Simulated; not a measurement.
All-electron atom: Th LXXXIX in [He]. Calculated with a radial shooting solver on a logarithmic mesh with Libxc functionals: non-relativistic Kohn-Sham, LDA (Slater exchange, Perdew-Wang correlation), spin-unpolarised, spherical densities, point nucleus; relativity is left out, which matters for an element this heavy.

Normalised radial functions P(r) = r R(r), r in bohr:

r,1s
0.001097,1.6903
0.001384,2.0774
0.001731,2.5190
0.002183,3.0502
0.002731,3.6324
0.003417,4.2727
0.004309,4.9730
0.00539,5.6452
0.006798,6.2735
0.008505,6.7332
0.01073,6.9568
0.01342,6.8358
0.01679,6.3231
0.02117,5.3847
0.02649,4.1862
0.0334,2.8438
0.04179,1.6810
0.0527,0.7996
0.06593,0.3068

1s: eigenvalue -108033 eV, 0 radial nodes, <r> = 0.0167 bohr, 90 % of the charge inside 0.0297 bohr.

Cost: the run behind this needed 0.02 s on one thread (processor not recorded).
